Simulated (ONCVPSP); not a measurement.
Pseudopotential generation for Lu (Z = 71): ONCV, LDA (Perdew-Wang 92), non-relativistic.

Input for ONCVPSP 4.0.1:

```
# ATOM AND REFERENCE CONFIGURATION
# atsym  z   nc   nv     iexc    psfile
  Lu 71.00    9    5  -001012      upf
#
#   n    l    f
    1    0    2.00
    2    0    2.00
    2    1    6.00
    3    0    2.00
    3    1    6.00
    3    2   10.00
    4    0    2.00
    4    1    6.00
    4    2   10.00
    4    3   14.00
    5    0    2.00
    5    1    6.00
    5    2    1.00
    6    0    2.00
#
# PSEUDOPOTENTIAL AND OPTIMIZATION
# lmax
    3
#
#   l,   rc,      ep,       ncon, nbas, qcut
    0    2.25    0.00    4    8    6.30
    1    2.20    0.00    4    9    5.80
    2    2.65    0.00    3    8    6.50
    3    1.10    0.00    3    7   16.30
#
# LOCAL POTENTIAL
# lloc, lpopt,  rc(5),   dvloc0
    4    5    1.05    0.00
#
# VANDERBILT-KLEINMAN-BYLANDER PROJECTORs
# l, nproj, debl
    0    2    1.20
    1    2    2.10
    2    2    0.90
    3    2    3.50
#
# MODEL CORE CHARGE
# icmod, fcfact, rcfact
    3    4.50    1.40
#
# LOG DERIVATIVE ANALYSIS
# epsh1, epsh2, depsh
   -3.00    5.00    0.02
#
# OUTPUT GRID
# rlmax, drl
    6.00    0.01
#
# TEST CONFIGURATIONS
# ncnf
    4
# nvcnf
#   n    l    f
    5
    4    3   14.00
    5    0    2.00
    5    1    6.00
    5    2    1.00
    6    0    1.00
#
    5
    4    3   14.00
    5    0    2.00
    5    1    6.00
    5    2    1.00
    6    0    0.00
#
    5
    4    3   14.00
    5    0    2.00
    5    1    6.00
    5    2    0.00
    6    0    0.00
#
    5
    4    3   14.00
    5    0    2.00
    5    1    6.00
    5    2    0.00
    6    0    2.00
#
```

Command:

```bash
oncvpspnr.x < Lu.dat > Lu.out
```

Resulting log (shortened: citation, most of the input echo, consistency checks and plot data are left out):

```
ONCVPSP  (Optimized Norm-Conservinng Vanderbilt PSeudopotential)
scalar-relativistic version 4.0.1

#   n    l    f        energy (Ha)
    1    0    2.00    -2.1468830E+03
    2    0    2.00    -3.4939022E+02
    2    1    6.00    -3.3433092E+02
    3    0    2.00    -7.8462234E+01
    3    1    6.00    -7.1538681E+01
    3    2   10.00    -5.8592895E+01
    4    0    2.00    -1.5083176E+01
    4    1    6.00    -1.2250724E+01
    4    2   10.00    -7.1131819E+00
    4    3   14.00    -5.6790933E-01
    5    0    2.00    -1.8719058E+00
    5    1    6.00    -1.1118341E+00
    5    2    1.00    -1.0365564E-01
    6    0    2.00    -1.5517687E-01

Reference configufation results
  iterations    31
  all-electron total energy (Ha)   -1.38481946D+04

Begin loop to  construct optimized pseudo wave functions
and semi-local pseudopoentials for all angular momenta

Calculating optimized projector #   1

 for l=   0

    Fraction of norm inside rc  0.972086
    Optimizing pswf for qcut=   6.30 a_B^-1,  ecut=  19.86 Ha
    Residual kinetic energy error=  6.37D-08 Ha

    Energy error per electron        Cutoff
         Ha          eV             Ha
         0.01000     0.27211        7.83
         0.00100     0.02721       11.48
         0.00010     0.00272       14.15
         0.00001     0.00027       16.17

Calculating optimized projector #   2

 for l=   0

    Fraction of norm inside rc  0.079786
    Optimizing pswf for qcut=   6.30 a_B^-1,  ecut=  19.86 Ha
    Residual kinetic energy error=  1.47D-07 Ha

    Energy error per electron        Cutoff
         Ha          eV             Ha
         0.01000     0.27211        3.06
         0.00100     0.02721       10.46
         0.00010     0.00272       13.75
         0.00001     0.00027       16.23

   Wellstate for l =  1  n =  7
     eigenvalue =   0.9882
     asymptotic potential =   1.4882
     half-point radius =  4.8007

Calculating optimized projector #   1

 for l=   1

    Fraction of norm inside rc  0.914613
    Optimizing pswf for qcut=   5.81 a_B^-1,  ecut=  16.86 Ha
    Residual kinetic energy error=  3.31D-07 Ha

    Energy error per electron        Cutoff
         Ha          eV             Ha
         0.01000     0.27211        6.73
         0.00100     0.02721        8.77
         0.00010     0.00272       10.54
         0.00001     0.00027       11.83

Calculating optimized projector #   2

 for l=   1

    Fraction of norm inside rc  0.119521
    Optimizing pswf for qcut=   5.81 a_B^-1,  ecut=  16.86 Ha
    Residual kinetic energy error=  6.91D-06 Ha

    Energy error per electron        Cutoff
         Ha          eV             Ha
         0.01000     0.27211        6.12
         0.00100     0.02721        8.06
         0.00010     0.00272        9.90
         0.00001     0.00027       16.41

   Wellstate for l =  2  n =  7
     eigenvalue =   0.7963
     asymptotic potential =   1.2963
     half-point radius =  6.7629

Calculating optimized projector #   1

 for l=   2

    Fraction of norm inside rc  0.602113
    Optimizing pswf for qcut=   6.49 a_B^-1,  ecut=  21.08 Ha
    Residual kinetic energy error=  8.84D-10 Ha

    Energy error per electron        Cutoff
         Ha          eV             Ha
         0.01000     0.27211        7.68
         0.00100     0.02721       10.64
         0.00010     0.00272       13.17
         0.00001     0.00027       15.38

Calculating optimized projector #   2

 for l=   2

    Fraction of norm inside rc  0.121361
    Optimizing pswf for qcut=   6.49 a_B^-1,  ecut=  21.08 Ha
    Residual kinetic energy error=  2.36D-09 Ha

    Energy error per electron        Cutoff
         Ha          eV             Ha
         0.01000     0.27211        7.70
         0.00100     0.02721       10.78
         0.00010     0.00272       13.42
         0.00001     0.00027       15.69

   Wellstate for l =  3  n =  6
     eigenvalue =   2.9321
     asymptotic potential =   3.4321
     half-point radius =  2.9708

Calculating optimized projector #   1

 for l=   3

    Fraction of norm inside rc  0.876564
    Optimizing pswf for qcut=  16.29 a_B^-1,  ecut= 132.66 Ha
    Residual kinetic energy error=  4.73D-06 Ha

    Energy error per electron        Cutoff
         Ha          eV             Ha
         0.01000     0.27211       97.72
         0.00100     0.02721      110.12
         0.00010     0.00272      119.95
         0.00001     0.00027      129.51

Calculating optimized projector #   2

 for l=   3

    Fraction of norm inside rc  0.052693
    Optimizing pswf for qcut=  16.29 a_B^-1,  ecut= 132.66 Ha
    Residual kinetic energy error=  3.68D-06 Ha

    Energy error per electron        Cutoff
         Ha          eV             Ha
         0.01000     0.27211       90.77
         0.00100     0.02721      106.61
         0.00010     0.00272      118.64
         0.00001     0.00027      128.67

Construct Vanderbilt / Kleinmman-Bylander projectors

B matrix Hermiticity error, ll=   0
   1   2    3.5656E-09

  Orthonormal projector coefficients  1.3312E+01  1.2390E+00

B matrix Hermiticity error, ll=   1
   1   2   -1.1757E-08

  Orthonormal projector coefficients  9.4236E+00  8.3158E-01

B matrix Hermiticity error, ll=   2
   1   2   -2.9900E-09

  Orthonormal projector coefficients  9.0461E+00  1.1813E+00

B matrix Hermiticity error, ll=   3
   1   2    2.5843E-08

  Orthonormal projector coefficients -2.5680E+01 -7.9016E+00

Model core correction analysis
  based on d2Exc/dn_idn_j

d2excae - all-electron derivatives

   -2.167409D-02   -9.541303D-03   -7.623052D-03   -2.505956D-03
   -7.548448D-04
   -9.541178D-03   -2.380333D-02   -2.210133D-02   -9.926492D-03
   -1.818383D-03
   -7.622953D-03   -2.210131D-02   -2.194068D-02   -1.233901D-02
   -2.898340D-03
   -2.505909D-03   -9.926436D-03   -1.233881D-02   -1.708248D-02
   -1.422154D-02
   -7.548201D-04   -1.818319D-03   -2.898057D-03   -1.421734D-02
   -2.362752D-02

d2excps - pseudofunction derivatives with no core correction

   -4.075020D-02   -1.672717D-02   -1.151052D-02   -2.825262D-03
   -1.288158D-03
   -1.672720D-02   -2.267921D-02   -2.137362D-02   -9.789102D-03
   -1.808393D-03
   -1.151049D-02   -2.137355D-02   -2.204572D-02   -1.257755D-02
   -2.877361D-03
   -2.825224D-03   -9.789013D-03   -1.257735D-02   -1.737927D-02
   -1.421864D-02
   -1.288147D-03   -1.808331D-03   -2.877077D-03   -1.421443D-02
   -2.362853D-02

rms 2nd derivative error    4.475472E-03

rmatch, rhocmatch    0.6340   73.5935

Teter function model core charge with specified parameters

d2excps - pseudofunction derivatives with core correction

   -2.600100D-02   -1.240128D-02   -9.218761D-03   -2.554805D-03
   -9.427903D-04
   -1.240121D-02   -2.030363D-02   -2.002300D-02   -9.567306D-03
   -1.632698D-03
   -9.218672D-03   -2.002291D-02   -2.109848D-02   -1.240639D-02
   -2.782328D-03
   -2.554758D-03   -9.567209D-03   -1.240619D-02   -1.734382D-02
   -1.420398D-02
   -9.427671D-04   -1.632624D-03   -2.782042D-03   -1.419978D-02
   -2.361518D-02

rms 2nd derivative error    1.578327E-03

Pseudoatom total energy -269.138814

Diagnostic tests using Vanderbilt-Kleinman-Bylander pseudopotentials
  1 or more projectors used as specified by nproj input data

   l    rcore       rmatch      e in        delta e   norm test  slope test

   0   2.2533715   2.3217888  -1.8719058   0.0000000   1.0000002   1.0000002
   0   2.2533715   2.3217888  -0.1551769   0.0000000   1.0000000   1.0000000

   1   2.2000922   2.2668917  -1.1118341   0.0000001   1.0000001   1.0000002
   1   2.2000922   2.2668917   0.9881659   0.0000000   1.0000000   1.0000000

   2   2.6642579   2.7451505  -0.1036556  -0.0000006   0.9999994   0.9999944
   2   2.6642579   2.7451505   0.7963444   0.0000009   0.9999997   0.9999997

   3   1.1057911   1.1393653  -0.5679093  -0.0000168   0.9999835   0.9999753
   3   1.1057911   1.1393653   2.9320907  -0.0001669   1.0000370   1.0000370

 Testing for bound ghosts
   n   l    E NL Schr. Eq   E Basis Diag.   E Cutoff

       0                       -2.256251     52.19  WARNING - GHOST(-)
   1   0       -1.871906       -1.871903     52.19
   2   0       -0.155177       -0.133628     52.19

   2   1       -1.111834       -1.111832     81.95

   3   2       -0.103656       -0.101896     48.49

   4   3       -0.567926       -0.566610    242.66

 Testing for highly-localized positive-energy ghosts
       l    <radius>/rc     E Basis Diag.   E Cutoff

       1        0.748313        4.789639     81.95  WARNING - GHOST(+)

Test configuration 0

   n   l     f        eae           eps        diff
   1   0  2.0000-2146.88296375
   2   0  2.0000 -349.39021523
   2   1  6.0000 -334.33092184
   3   0  2.0000  -78.46223350
   3   1  6.0000  -71.53868113
   3   2 10.0000  -58.59289517
   4   0  2.0000  -15.08317636
   4   1  6.0000  -12.25072430
   4   2 10.0000   -7.11318192
   4   3 14.0000   -0.56790933   -0.56792614   -1.68D-05
   5   0  2.0000   -1.87190582   -1.87190577    4.96D-08
   5   1  6.0000   -1.11183406   -1.11183397    8.84D-08
   5   2  1.0000   -0.10365564   -0.10365621   -5.72D-07
   6   0  2.0000   -0.15517687   -0.15517687    0.00D+00

    Total energies and differences
      AE_ref= -1.38481946D+04  AE_tst= -1.38481946D+04  dif=  0.00D+00
      PS_ref= -2.69138814D+02  PS_tst= -2.69138814D+02  dif=  1.53D-10
      PSP excitation error= -1.53D-10

Test configuration 1

   n   l     f        eae           eps        diff
   1   0  2.0000-2147.12388213
   2   0  2.0000 -349.63021689
   2   1  6.0000 -334.57100613
   3   0  2.0000  -78.70200583
   3   1  6.0000  -71.77846923
   3   2 10.0000  -58.83267632
   4   0  2.0000  -15.32306526
   4   1  6.0000  -12.49061230
   4   2 10.0000   -7.35304832
   4   3 14.0000   -0.80764318   -0.80883071   -1.19D-03
   5   0  2.0000   -2.11136133   -2.11158255   -2.21D-04
   5   1  6.0000   -1.35077714   -1.35077131    5.83D-06
   5   2  1.0000   -0.32708887   -0.32701144    7.74D-05
   6   0  1.0000   -0.35005340   -0.35007643   -2.30D-05

    Total energies and differences
      AE_ref= -1.38481946D+04  AE_tst= -1.38479440D+04  dif=  2.51D-01
      PS_ref= -2.69138814D+02  PS_tst= -2.68888220D+02  dif=  2.51D-01
      PSP excitation error= -7.26D-06

Test configuration 2

   n   l     f        eae           eps        diff
   1   0  2.0000-2147.40635713
   2   0  2.0000 -349.91124141
   2   1  6.0000 -334.85217837
   3   0  2.0000  -78.98241053
   3   1  6.0000  -72.05890873
   3   2 10.0000  -59.11314964
   4   0  2.0000  -15.60375355
   4   1  6.0000  -12.77130953
   4   2 10.0000   -7.63373541
   4   3 14.0000   -1.08806645   -1.09091193   -2.85D-03
   5   0  2.0000   -2.39100576   -2.39149843   -4.93D-04
   5   1  6.0000   -1.62886108   -1.62883982    2.13D-05
   5   2  1.0000   -0.58184224   -0.58163150    2.11D-04

    Total energies and differences
      AE_ref= -1.38481946D+04  AE_tst= -1.38474899D+04  dif=  7.05D-01
      PS_ref= -2.69138814D+02  PS_tst= -2.68434042D+02  dif=  7.05D-01
      PSP excitation error= -5.03D-05

Test configuration 3

psatom: WARNING lschvkbb convergence error n,l,iter=   3   2   5
ea(ii),et,emin,emax -1.232614E-01 -1.355875E-01 -1.355875E-01 -1.355875E-01
run_config: WARNING for fully non-local PS atom, stg. 1
 WARNING no output for configuration 4

Test configuration 4

   n   l     f        eae           eps        diff
   1   0  2.0000-2147.22872184
   2   0  2.0000 -349.73822420
   2   1  6.0000 -334.67892406
   3   0  2.0000  -78.80797979
   3   1  6.0000  -71.88449620
   3   2 10.0000  -58.93921503
   4   0  2.0000  -15.42989551
   4   1  6.0000  -12.59756426
   4   2 10.0000   -7.46033991
   4   3 14.0000   -0.91478843   -0.91014383    4.64D-03
   5   0  2.0000   -2.21590527   -2.21462993    1.28D-03
   5   1  6.0000   -1.44967308   -1.44967951   -6.43D-06
   6   0  2.0000   -0.38682882   -0.38674413    8.47D-05

    Total energies and differences
      AE_ref= -1.38481946D+04  AE_tst= -1.38479516D+04  dif=  2.43D-01
      PS_ref= -2.69138814D+02  PS_tst= -2.68895701D+02  dif=  2.43D-01
      PSP excitation error= -1.46D-04
```

oncvpspnr.x prints “scalar-relativistic version” in its banner although the run is non-relativistic.

Note: ghosts flagged at negative energy: s at -61.4 eV; GHOST(+) flagged for p at 130.3 eV. A true bound ghost makes a file unfit for plane-wave use.

The run took about 11 s on one core of a shared server CPU.
